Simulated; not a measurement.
Reactions of CH₄FNOSi (`NC(=O)[SiH2]F`).

Program: an electronic-structure code. Geometries: PBE0-D4/def2-TZVP. ΔE: electronic, gas phase. CCSD(T)/CBS adds triple-zeta CCSD(T) − MP2 to the extrapolated MP2 energy (def2 sets, frozen cores). This one scheme is used for every species. DFT in def2-TZVPP. Each species was taken in one conformer, which may not be the lowest.

| reaction | ωB97M-V (kJ/mol) | ωB97X-V (kJ/mol) | r2SCAN-D4 (kJ/mol) | MP2/CBS(def2) (kJ/mol) | CCSD(T)/CBS(def2) (kJ/mol) |
| --- | --- | --- | --- | --- | --- |
| `NC(=O)[SiH2]F` → `NC1(F)O[SiH2]1` | 235 | 234 | 238 | 246 | 241 |
| `NC(=O)[SiH2]F` + H₂ → `F[SiH3]` + `NC=O` | -27 | -30 | -23 | -25 | -28 |
| `NC(=O)[SiH2]F` + `C[SiH2]O` → `C[SiH2]O[SiH2]F` + `NC=O` | -142 | -142 | -141 | -147 | -144 |
| `NC(=O)[SiH2]F` + `BCS` → `BCS[SiH2]F` + `NC=O` | -78 | -78 | -80 | -85 | -79 |
| `NC(=O)[SiH2]F` + propane → `CCCC(N)=O` + `F[SiH3]` | 7 | 5 | 11 | 6 | 6 |
| `NC(=O)[SiH2]F` + `[SiH3]N[SiH3]` → `F[SiH2]N([SiH3])[SiH3]` + `NC=O` | -90 | -88 | -87 | -95 | -92 |
| `NC(=O)[SiH2]F` + H₂ → `O=C[SiH2]F` + NH₃ | 38 | 39 | 52 | 38 | 29 |
| `NC(=O)[SiH2]F` + H₂ → `NC(=O)[SiH3]` + H–F | 119 | 118 | 123 | 121 | 115 |
| `NC(=O)[SiH2]F` + `CCl` → `NC(=O)[SiH2]CCl` + H–F | 143 | 145 | 146 | 139 | 139 |
| `NC(=O)[SiH2]F` + `BN` → `BN[SiH2]F` + `NC=O` | -67 | -66 | -63 | -72 | -69 |

Largest T1 diagnostic: 0.016, for `NC(=O)[SiH3]`.

Wall-clock times of runs on species here: PBE0-D4/def2-TZVP vibrational analysis (20 runs), 0.15 s to 4.7 min each. They ran on 2 to 4 threads of various AMD EPYC and Arm Neoverse processors (where recorded), plus one NVIDIA H100 GPU for one of the runs. Some shared hosts and GPUs; development build.
